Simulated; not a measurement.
Results at the PBE0-D4/def2-TZVP geometry: LUMO energy (ωB97M-V/def2-TZVPP) 0.28 eV; HOMO–LUMO gap (PBE/def2-TZVPP) 3.95 eV; LUMO energy (PBE/def2-TZVPP) -2.66 eV.

Each molecule was computed in one conformer, which needn't be the lowest.

**Question.** Which molecule gave them?
A. `O=COC[SiH3]`
B. `C#CB(C)CCl`
C. `C=C1B(Cl)C1C`
D. `CC1=CB(Cl)C1`

**Answer.** B. The others give `CC1=CB(Cl)C1`: 0.87, 4.43, -2.20; `C=C1B(Cl)C1C`: -0.08, 2.97, -3.01; `O=COC[SiH3]`: 2.04, 5.57, -1.17.

Wall-clock times of runs on species here: PBE0-D4/def2-TZVP vibrational analysis (2 runs), 2 to 3 min each. They ran on 4 threads (processor not recorded). Development build of the program.
